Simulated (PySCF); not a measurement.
Species: C₂H₉NSeSi.
Numbering: `[CH3:1][N:2]([CH3:3])[SiH2:4][SeH:5]` (hydrogens: H6, H7, H8 on C1; H9, H10, H11 on C3; H12, H13 on Si4; H14 on Se5)

Computed by this run: PBE0-D3(BJ)/def2-SVP geometry optimisation, gas phase in PySCF; density fitting, grid level 1; the optimiser is geomeTRIC in internal coordinates, started from a GFN2-xTB structure with every atom displaced at random (about 0.01 Å).

Step 9: E = -76910.7212 eV
```
atom  x, y, z in Å  |  force x, y, z in eV/Å
C1     -1.5770   -0.6067    0.6103    0.068  -0.107   0.033
N2     -0.3784    0.1793    0.4497    0.094   0.051  -0.159
C3     -0.6024    1.6052    0.3865   -0.272  -0.061  -0.151
Si4     1.1053   -0.5290   -0.0873    0.040   0.061   0.011
Se5     2.8081    0.6184    0.9539    0.113  -0.212  -0.230
H6     -2.1311   -0.2940    1.5133   -0.012  -0.003   0.040
H7     -2.2677   -0.5041   -0.2495   -0.026  -0.011  -0.011
H8     -1.3316   -1.6786    0.7211   -0.034   0.172  -0.016
H9     -1.2782    1.8854   -0.4532    0.110  -0.039   0.118
H10    -1.0738    1.9684    1.3182    0.028   0.030   0.008
H11     0.3453    2.1438    0.2499    0.036   0.008   0.047
H12     1.4531   -0.4311   -1.5475   -0.074   0.012   0.039
H13     0.9891   -1.9786    0.2555    0.082   0.046   0.057
H14     3.6949    0.4844   -0.2273   -0.153   0.054   0.214
```

Step 10: E = -76910.7250 eV
```
atom  x, y, z in Å  |  force x, y, z in eV/Å
C1     -1.5747   -0.5891    0.6595    0.092  -0.330   0.037
N2     -0.3646    0.1599    0.4386   -0.156   0.159  -0.119
C3     -0.6018    1.5794    0.3390   -0.027   0.090  -0.165
Si4     1.1157   -0.5465   -0.1154   -0.091   0.077  -0.013
Se5     2.8377    0.4291    1.0490   -0.085  -0.078   0.115
H6     -2.0991   -0.2319    1.5654    0.026   0.002  -0.011
H7     -2.2877   -0.5134   -0.1867    0.010   0.025   0.021
H8     -1.3458   -1.6576    0.8076   -0.047   0.063  -0.009
H9     -1.2899    1.8300   -0.4996    0.126  -0.035   0.088
H10    -1.0640    1.9804    1.2607    0.056  -0.052   0.023
H11     0.3437    2.1162    0.1775    0.023   0.058   0.029
H12     1.4856   -0.3332   -1.5552   -0.061   0.040   0.023
H13     0.9498   -2.0115    0.1013    0.075  -0.014   0.109
H14     3.6505    0.6510   -0.1482    0.058  -0.006  -0.128
```

Step 11: E = -76910.7382 eV
```
atom  x, y, z in Å  |  force x, y, z in eV/Å
C1     -1.5742   -0.6018    0.6397    0.022  -0.071   0.035
N2     -0.3765    0.1731    0.4343   -0.020   0.042  -0.106
C3     -0.6030    1.5954    0.3503   -0.041   0.016  -0.032
Si4     1.1063   -0.5347   -0.1029   -0.030   0.017  -0.001
Se5     2.8318    0.4756    1.0211   -0.011  -0.042   0.027
H6     -2.1081   -0.2649    1.5475    0.005   0.000   0.006
H7     -2.2848   -0.5241   -0.2078    0.000   0.011   0.012
H8     -1.3302   -1.6667    0.7743   -0.008   0.018  -0.006
H9     -1.2719    1.8658   -0.4926    0.035  -0.014   0.021
H10    -1.0720    1.9785    1.2758    0.014  -0.010   0.007
H11     0.3481    2.1314    0.2160    0.015   0.006   0.021
H12     1.4568   -0.3592   -1.5512   -0.027   0.016   0.000
H13     0.9739   -1.9938    0.1761    0.033   0.008   0.050
H14     3.6594    0.5883   -0.1869    0.013   0.002  -0.034
```

**Question.** Estimate the geometry and energy of step 12. (The exact step hangs on the optimiser's Hessian estimate; all steps are aligned on step 11, rigid shifts and turns removed.)

**Answer.** E = -76910.7411 eV, largest force 0.068 eV/Å
```
atom  x, y, z in Å  |  force x, y, z in eV/Å
C1     -1.5734   -0.6052    0.6380   -0.012   0.030   0.029
N2     -0.3818    0.1771    0.4237   -0.002  -0.010  -0.067
C3     -0.6049    1.5997    0.3461    0.017   0.003   0.042
Si4     1.1028   -0.5313   -0.1030   -0.013  -0.016   0.002
Se5     2.8364    0.4601    1.0209    0.007   0.004   0.029
H6     -2.1018   -0.2730    1.5508    0.004  -0.002   0.005
H7     -2.2915   -0.5287   -0.2032   -0.001   0.006   0.010
H8     -1.3234   -1.6677    0.7678    0.008  -0.024  -0.002
H9     -1.2592    1.8789   -0.5023   -0.014   0.006  -0.022
H10    -1.0810    1.9758    1.2706   -0.007  -0.002  -0.003
H11     0.3507    2.1336    0.2318    0.000  -0.004   0.005
H12     1.4450   -0.3575   -1.5526   -0.001   0.002  -0.007
H13     0.9829   -1.9870    0.1969    0.002   0.000   0.011
H14     3.6548    0.5879   -0.1919    0.012   0.007  -0.031
```

The energy changes by -0.0029 eV. The first-order estimate −F·Δx gives -0.0048 eV and the mean of the old and new forces, exact on a quadratic surface, -0.0030 eV. The step makes an angle of 59° with the force vector and moves no atom by more than 0.024 Å.

What follows is the cost of the whole optimisation. On an Arm Neoverse V1 with one thread, no GPU, on a shared host, this took 2.7 min wall and 0.59 GiB of memory at its peak.
